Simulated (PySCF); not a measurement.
From one molecule to another.

First species: C3H6N2SSi.
SMILES with atom numbers: `[CH3:1][c:2]1[n:3][n:4][c:5]([SiH3:6])[s:7]1` (hydrogens: H8, H9, H10 on C1; H11, H12, H13 on Si6)

Cartesian coordinates in Å at the GFN2-xTB level; atoms count from 1:
```xyz
13
C3H6N2SSi angstrom
C     -2.7837    0.0659    0.1819
C     -1.3368   -0.0465   -0.0980
N     -0.8320   -0.5033   -1.1865
N      0.4922   -0.5090   -1.2142
C      1.0587   -0.0589   -0.1532
Si     2.9191    0.0550    0.1007
S     -0.1093    0.4479    1.0600
H     -3.0447   -0.5190    1.0631
H     -3.3419   -0.3006   -0.6755
H     -3.0521    1.1040    0.3744
H      3.2346    1.4631    0.3490
H      3.5523   -0.4564   -1.1063
H      3.2392   -0.7416    1.2868
```

Second species: C6H8F (charge +1).
SMILES: `FC[C@H]1C=C[CH+]C1`

Levels: B3LYP/def2-SVPD for HOMO energy, LUMO energy, HOMO–LUMO gap, static isotropic polarisability and electronic spatial extent ⟨r²⟩ about the centre of nuclear charge; TDDFT B3LYP/def2-SVPD for lowest singlet excitation; TDA B3LYP/def2-SVPD for lowest triplet excitation (Tamm–Dancoff); GFN2-xTB for rotational constant A and rotational constant C. Geometries: GFN2-xTB. All species are isolated and taken at one optimised geometry, non-relativistic unless stated; the electronic structure was computed with PySCF and density fitting.

Dipoles, sizes and rotational constants follow the conformer. The torsions of the flexible species, by atom-mapped SMILES:
- `[F:1][CH2:2][C@H:3]1[CH:4]=[CH:5][CH+:6][CH2:7]1`: F1–C2–C3–C4 -64°

```csv
property,column X,column Y
HOMO energy,-14.01 eV,-7.19 eV
LUMO energy,-9.03 eV,-1.59 eV
HOMO–LUMO gap,4.98 eV,5.60 eV
lowest singlet excitation,4.01 eV,4.32 eV
lowest triplet excitation (Tamm–Dancoff),3.04 eV,3.89 eV
static isotropic polarisability,63.4 au,94.7 au
electronic spatial extent ⟨r²⟩ about the centre of nuclear charge,671 bohr²,1206 bohr²
rotational constant A,4.864 GHz,5.039 GHz
rotational constant C,1.998 GHz,0.956 GHz
```

Task: Which column belongs to which species?

Result: Column X is the second species and column Y the first. The first has 13 atoms and 68 electrons, the second 15 and 52; their charges are 0 and +1, their HOMO energies -7.19 eV and -14.01 eV.

Task: How does each property change from the first species to the second?

Result: HOMO energy -6.82 eV; LUMO energy -7.44 eV; HOMO–LUMO gap -0.62 eV; lowest singlet excitation -0.31 eV; lowest triplet excitation (Tamm–Dancoff) -0.85 eV; static isotropic polarisability -31.3 au; electronic spatial extent ⟨r²⟩ about the centre of nuclear charge -535 bohr²; rotational constant A -0.175 GHz; rotational constant C +1.042 GHz.

On the first: In wavenumbers S1 is 34900 cm⁻¹ (1 eV = 8065.54 cm⁻¹). S1 lies 1.28 eV below the HOMO–LUMO gap; its leading configuration is HOMO→LUMO, weight 0.99.

On the second: The polarisability is 9.39 Å³ as a volume (1 au = 0.148185 Å³), or 1.22 au for each of the 52 electrons. The vertical singlet–triplet gap S1 − T1 is 0.97 eV (TDDFT singlet less Tamm–Dancoff triplet).

Time and hardware: of two timed runs behind this (TDDFT B3LYP/def2-SVPD; inputs of 13 to 15 atoms), the shorter took 27 s of wall time and the longer 75 s, on one thread of Arm Neoverse V1 (where recorded). Some hosts were shared with other jobs, which can slow a run.
